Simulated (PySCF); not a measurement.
Here is a job for PySCF.
```python
from pyscf import gto, scf, dft

mol = gto.Mole()
mol.atom = '''
    C    -1.97700672   -0.98030172   -1.16148263
    C    -1.42317088   -0.42058511    0.16035217
    C    -2.55991540    0.21731044    0.96497003
    C    -0.35012725    0.56300112   -0.11922299
    Ge    1.50824807    0.17356608    0.04396338
    H    -2.75193680   -1.71655844   -0.95973777
    H    -2.40243881   -0.17875974   -1.76119779
    H    -1.18086343   -1.45516813   -1.73091326
    H    -1.00765958   -1.25844953    0.73321782
    H    -2.99800743    1.04456072    0.41034868
    H    -2.18526893    0.59700941    1.91286644
    H    -3.33763283   -0.51596511    1.16719071
    H    -0.67540273    1.51113547   -0.52309340
    H     2.32298182    1.42330078    0.01038261
    H     2.02651158   -0.71839087   -1.05068259
    H     1.78710068   -0.56337778    1.31709077
'''
mol.basis = 'def2-sv(p)'
mol.spin = 1
mol.verbose = 4
mol.build()

mf = dft.UKS(mol)
mf.xc = 'pbe'
mf = mf.density_fit(auxbasis='def2-universal-jkfit')
mf.kernel()
```

Estimate the nuclear repulsion energy that DF-PBE/def2-SV(P) run with PySCF returns for this input.

340.2873 Eh

What is the computed total energy (DF-PBE/def2-SV(P))?

-2235.0217 Eh

What <S^2> does DF-PBE/def2-SV(P) give?

0.754

Estimate the Mulliken (on the basis functions themselves) charges in atom order that DF-PBE/def2-SV(P) returns for this input.

C1 -0.25, C2 -0.16, C3 -0.25, C4 -0.22, Ge5 0.06, H6 0.10, H7 0.10, H8 0.11, H9 0.09, H10 0.10, H11 0.11, H12 0.10, H13 0.10, H14 0.01, H15 0.00, H16 0.00

These values belong to the state on which the SCF converged, which isn't shown to be the lowest.

Roughly what does it cost on one core?

about 24 core-seconds (a rough figure).
